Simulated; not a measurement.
Results of a calculation; reference values are marked as such.
Rf2+, configuration [Rn] 5f14 7s2. Level of theory: Dirac Kohn-Sham, BLYP, spin-unpolarised, spherical densities, finite nucleus; Fermi nuclear charge, rms radius 5.95 fm (estimated from 0.836 A^(1/3) + 0.57 fm) (a radial shooting solver on a logarithmic mesh with Libxc functionals).

Radial electron density D(r) = 4 pi r^2 rho(r):

```
   r/bohr * D(r) (the largest magnitude, 207, reaches the edge; | marks zero)
0.0008994 |          *
 0.001055 |            *
 0.001229 |              *
 0.001442 |                 *
 0.001679 |                    *
  0.00197 |                        *
 0.002293 |                           *
 0.002691 |                               *
 0.003133 |                                  *
 0.003677 |                                      *
  0.00428 |                                         *
 0.005023 |                                            *
 0.005847 |                                             *
 0.006862 |                                              *
 0.007988 |                                             *
 0.009374 |                                            *
  0.01091 |                                          *
  0.01281 |                                        *
  0.01491 |                                       *
   0.0175 |                                        *
  0.02037 |                                          *
   0.0239 |                                               *
  0.02783 |                                                   *
  0.03265 |                                                      *
  0.03801 |                                                      *
  0.04461 |                                                  *
  0.05193 |                                              *
  0.06095 |                                            *
  0.07095 |                                              *
  0.08326 |                                                   *
  0.09693 |                                                      *
   0.1137 |                                                    *
   0.1324 |                                            *
   0.1554 |                                     *
   0.1809 |                                    *
   0.2123 |                                       *
   0.2471 |                                         *
     0.29 |                                   *
   0.3376 |                          *
   0.3962 |                 *
   0.4613 |               *
   0.5413 |               *
   0.6302 |              *
   0.7395 |            *
   0.8609 |         *
     1.01 |      *
    1.176 |    *
     1.38 |  *
    1.607 | *
    1.886 |*
    2.195 |*
    2.576 *
    2.999 *
    3.519 *
    4.097 *
    4.808 *
    5.597 *
    6.568 *
    7.646 *
```

D(r) has 5 maxima, at r = 0.00681, 0.0348, 0.0993, 0.237, 0.541 bohr, and minima at 0.0150, 0.0614, 0.172, 0.488 bohr, inside which lie 2.15, 10.72, 30.28, 63.92 electrons.

The calculation behind this took 0.29 s of wall time on one thread (processor not recorded).
